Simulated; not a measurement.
Relaxation path of Ge3Se (start arrangement: zigzag chain, atoms in the order Se-Ge-Ge-Ge). Level of theory: PBE0-D3(BJ)/def2-TZVP, restricted.

```xyz
4

Se    -0.5883     0.0000    -3.0708
Ge     0.5883     0.0000    -1.0236
Ge    -0.5883     0.0000     1.0236
Ge     0.5883     0.0000     3.0708
```
Charge 0, spin multiplicity 1.

Energy above the end point at the optimiser's evaluations (trial steps that it rejected included):

(evaluation, kcal/mol): (1, 58.39); (3, 42.75); (5, 35.25); (7, 28.63); (9, 24.60); (11, 22.65); (12, 21.93); (14, 14.97); (16, 1.49); (18, 0.01); (20, 0.00); (22, 0.00)

Distances along the way (Å):

```
evaluation  Se1–Ge4  Ge2–Ge4
----------  -------  -------
1              6.25     4.09
5              5.70     3.59
9              4.66     2.94
13             3.50     2.60
17             2.39     2.55
22             2.38     2.55
```

Outcome: the atoms rearrange to a network that is planar, 5 bonds (1 Ge with 2 neighbours, 2 Ge with 3 neighbours, 1 Se with 2 neighbours), SMILES [Ge]1=[Ge]2[Se][Ge]=12; not tested (no Hessian) (C2v). The multiplicity was held at 1; other spin states were not compared, and one may lie lower.
